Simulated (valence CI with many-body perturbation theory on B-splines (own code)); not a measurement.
E1 transitions of Db⁹⁰⁺

Method: valence CI with perturbative core correlation (CI+MBPT): five valence electrons over a frozen Dirac-Fock core [Ne], radial functions for each j: 11 s, 11 p, 10 d, 8 f, 5 g, 2 h, with the one-electron correlation potential Σ1, the two-electron term Σ2, the three-electron term Σ3, Breit, model QED; selected CI, second order for the rest, scaled by the run's own slope (own B-spline code, finite nucleus).

No measured spectrum was set against this ion. As an estimate, large intervals hold to a few tenths of a per cent, small ones and those within an open d or f shell to about a per cent. Among the levels kept, up to 3800 cm⁻¹ of a level comes from second order outside the variational space, and about a tenth of that is noise between levels of different J, which matters for small intervals.

Lines 1 to 50 of 572 in falling wavelength, among levels below 403.04 Ry, chosen from the strongest by gf and those to the six lowest levels. Wavelengths and rates use the calculated energies. Electric multipoles are in the length gauge, E1 and E2 with the static RPA response of the core. Weak lines are less certain than strong ones. Lines between different terms over intervals too small for the method are left out, as are lines whose strength nearly cancels. The highest levels of a list are the least certain.

Levels are named by their leading jj configuration (3d3/2^4 stands for four electrons in 3d with j = 3/2), which in mixed levels can hold well under half, so a name can repeat and another be missing. Letters in brackets count levels of one name in rising energy.

```tsv
λ vac (Å)	Upper	Lower	A (s⁻¹)	log gf	Branch %
92.86	(3s^2 3p1/2^2 4p1/2) J=1/2	(3s^2 3p1/2^2 4s) J=1/2	3.52e+10	-1.04	0.0
48.34	(3s 3p1/2^2 3d3/2 3d5/2) J=9/2	(3s^2 3p1/2 3d3/2 3d5/2) J=7/2 [b]	2.56e+10	-1.05	1.1
45.29	(3s 3p1/2 3p3/2^2 3d3/2) J=9/2	(3s^2 3p3/2^2 3d3/2) J=7/2	3.32e+10	-0.99	0.2
44.02	(3s 3p1/2 3p3/2 3d3/2^2) J=7/2 [b]	(3s^2 3p3/2 3d3/2^2) J=7/2	3.26e+10	-1.12	0.0
41.92	(3s 3p1/2^2 3p3/2 3d5/2) J=9/2	(3s^2 3p1/2 3p3/2 3d5/2) J=9/2	3.08e+10	-1.09	29.2
41.50	(3s 3p1/2^2 3p3/2^2) J=5/2	(3s^2 3p1/2 3p3/2^2) J=5/2	2.53e+10	-1.41	0.3
41.49	(3s 3p1/2 3p3/2^2 3d5/2) J=11/2	(3s^2 3p3/2^2 3d5/2) J=9/2	5.38e+10	-0.78	0.5
40.89	(3s 3p1/2 3p3/2^2 3d5/2) J=9/2 [b]	(3s^2 3p3/2^2 3d5/2) J=7/2	5.41e+10	-0.87	0.4
40.87	(3s^2 3p1/2 3p3/2 3d3/2) J=3/2 [a]	(3s^2 3p1/2 3p3/2^2) J=1/2	5.62e+08	-3.25	0.0
40.51	(3s 3p1/2 3p3/2^2 3d5/2) J=7/2 [e]	(3s^2 3p3/2^2 3d5/2) J=5/2 [b]	4.89e+10	-1.02	0.1
40.28	(3s 3p1/2^2 3d5/2^2) J=9/2	(3s^2 3p1/2 3d5/2^2) J=9/2	4.59e+10	-0.95	1.2
40.20	(3s 3p1/2 3p3/2^3) J=5/2	(3s^2 3p3/2^3) J=3/2	5.25e+10	-1.12	0.2
39.82	(3p1/2^2 3p3/2^2 3d3/2) J=7/2	(3s 3p1/2 3p3/2^2 3d3/2) J=7/2 [c]	4.05e+10	-1.11	0.1
39.53	(3s 3p1/2^2 3p3/2 3d5/2) J=9/2	(3s^2 3p1/2 3p3/2 3d5/2) J=7/2 [a]	6.65e+10	-0.81	63.0
39.45	(3s 3p1/2^2 3d5/2^2) J=9/2	(3s^2 3p1/2 3d5/2^2) J=7/2	8.55e+10	-0.70	2.2
39.42	(3s 3p1/2^2 3p3/2^2) J=5/2	(3s^2 3p1/2 3p3/2^2) J=3/2	4.74e+10	-1.18	0.6
39.23	(3s^2 3p1/2 3p3/2 3d3/2) J=1/2 [a]	(3s^2 3p1/2 3p3/2^2) J=1/2	3.30e+10	-1.82	0.4
39.14	(3s 3p1/2^2 3d5/2^2) J=5/2	(3s^2 3p1/2 3d5/2^2) J=5/2	6.17e+10	-1.07	1.4
38.97	(3s 3p1/2^2 3p3/2 3d3/2) J=7/2	(3s^2 3p1/2 3p3/2 3d3/2) J=7/2	4.53e+10	-1.08	17.1
38.73	(3s 3p1/2^2 3d3/2 3d5/2) J=7/2 [a]	(3s^2 3p1/2 3d3/2 3d5/2) J=7/2 [a]	5.77e+10	-0.98	2.8
38.70	(3s 3p1/2^2 3d5/2^2) J=5/2	(3s^2 3p1/2 3d5/2^2) J=3/2	7.41e+10	-1.00	1.7
38.67	(3s 3p1/2^2 3p3/2 3d5/2) J=5/2	(3s^2 3p1/2 3p3/2 3d5/2) J=3/2 [a]	6.28e+10	-1.07	0.8
38.50	(3s 3p1/2^2 3d3/2 3d5/2) J=7/2 [a]	(3s^2 3p1/2 3d3/2 3d5/2) J=5/2 [a]	5.71e+10	-0.99	2.8
38.24	(3s^2 3p1/2 3p3/2 3d3/2) J=1/2 [b]	(3s^2 3p1/2 3p3/2^2) J=1/2	7.10e+10	-1.51	2.5
38.08	(3s 3p1/2 3p3/2^2 3d3/2) J=7/2 [c]	(3s^2 3p3/2^2 3d3/2) J=7/2	6.35e+10	-0.96	0.1
37.99	(3s^2 3p1/2 3p3/2 3d3/2) J=3/2 [b]	(3s^2 3p1/2 3p3/2^2) J=1/2	7.73e+09	-2.17	0.1
37.86	(3s 3p1/2^2 3d3/2 3d5/2) J=9/2	(3s^2 3p1/2 3d3/2 3d5/2) J=9/2	5.85e+10	-0.90	2.6
37.73	(3s^2 3p1/2 3p3/2 3d3/2) J=3/2 [a]	(3s^2 3p1/2 3p3/2^2) J=5/2	3.47e+10	-1.53	0.5
37.24	(3s 3p1/2^2 3d3/2^2) J=3/2	(3s^2 3p1/2 3d3/2^2) J=5/2	1.16e+11	-1.02	59.0
37.22	(3s 3p1/2^2 3p3/2 3d5/2) J=3/2 [a]	(3s^2 3p1/2 3p3/2 3d5/2) J=5/2 [a]	8.06e+10	-1.17	1.3
36.91	(3s 3p1/2 3p3/2^2 3d5/2) J=7/2 [b]	(3s^2 3p3/2^2 3d5/2) J=7/2	5.03e+10	-1.09	0.2
36.81	(3s 3p1/2^2 3d5/2^2) J=3/2	(3s^2 3p1/2 3d5/2^2) J=5/2	1.15e+11	-1.03	2.5
36.50	(3s^2 3p1/2 3p3/2 3d3/2) J=5/2 [a]	(3s^2 3p1/2 3p3/2^2) J=5/2	2.41e+10	-1.54	33.8
36.28	(3s 3p1/2^2 3d3/2 3d5/2) J=7/2 [b]	(3s^2 3p1/2 3d3/2 3d5/2) J=9/2	1.04e+11	-0.79	4.6
36.25	(3s^2 3p1/2 3d3/2^2) J=5/2	(3s^2 3p1/2 3p3/2 3d3/2) J=7/2	8.51e+10	-1.00	1.7
36.20	(3s 3p1/2^2 3d5/2^2) J=7/2	(3s^2 3p1/2 3d5/2^2) J=9/2	1.12e+11	-0.75	2.7
36.18	(3s^2 3p1/2 3d3/2 3d5/2) J=5/2 [b]	(3s^2 3p1/2 3p3/2 3d5/2) J=7/2 [b]	8.99e+10	-0.98	1.1
36.02	(3s 3p1/2 3p3/2^2 3d5/2) J=9/2 [c]	(3s^2 3p3/2^2 3d5/2) J=9/2	6.66e+10	-0.89	0.2
36.00	(3s^2 3p1/2 3p3/2 3d3/2) J=3/2 [a]	(3s^2 3p1/2 3p3/2^2) J=3/2	4.13e+10	-1.49	0.6
35.84	(3s 3p1/2 3p3/2^2 3d3/2) J=3/2 [b]	(3s 3p1/2 3p3/2^3) J=5/2	9.21e+10	-1.15	0.2
35.69	(3s 3p1/2 3p3/2^2 3d5/2) J=7/2 [c]	(3s^2 3p3/2^2 3d5/2) J=9/2	7.01e+10	-0.97	0.2
35.52	(3p1/2^2 3p3/2^2 3d3/2) J=5/2	(3s 3p1/2 3p3/2^2 3d3/2) J=7/2 [b]	7.47e+10	-1.07	0.1
35.25	(3s^2 3p1/2 3p3/2 3d3/2) J=3/2 [b]	(3s^2 3p1/2 3p3/2^2) J=5/2	8.92e+10	-1.18	0.9
35.08	(3s 3p1/2 3p3/2^2 3d5/2) J=5/2 [c]	(3s^2 3p3/2^2 3d5/2) J=7/2	6.59e+10	-1.14	0.2
35.03	(3s 3p1/2^2 3p3/2 3d5/2) J=7/2 [b]	(3s^2 3p1/2 3p3/2 3d5/2) J=9/2	9.54e+10	-0.85	0.5
35.01	(3s 3p1/2 3p3/2^2 3d3/2) J=5/2 [e]	(3s^2 3p3/2^2 3d3/2) J=7/2	9.17e+10	-1.00	0.1
34.88	(3s^2 3p1/2 3p3/2 3d3/2) J=5/2 [a]	(3s^2 3p1/2 3p3/2^2) J=3/2	2.01e+09	-2.66	2.8
34.76	(3s^2 3p1/2 3p3/2 3d3/2) J=7/2	(3s^2 3p1/2 3p3/2^2) J=5/2	6.69e+09	-2.01	57.9
34.72	(3s^2 3p1/2 3p3/2 3d3/2) J=1/2 [a]	(3s^2 3p1/2 3p3/2^2) J=3/2	8.61e+08	-3.51	0.0
34.57	(3s 3p1/2 3p3/2 3d3/2^2) J=5/2 [e]	(3s^2 3p3/2 3d3/2^2) J=7/2	8.17e+10	-1.06	0.0
```

Task: How does gf follow from A for the line at 38.97 Å?

Result: gf = 1.4992 × (2J+1)_upper × A / σ², with σ = 2566374 cm⁻¹ and 2J+1 = 8: gf = 0.0825.

The run behind this took 2 min (wall time) on one thread of Arm Neoverse V2. The host was shared, so the time is rough.
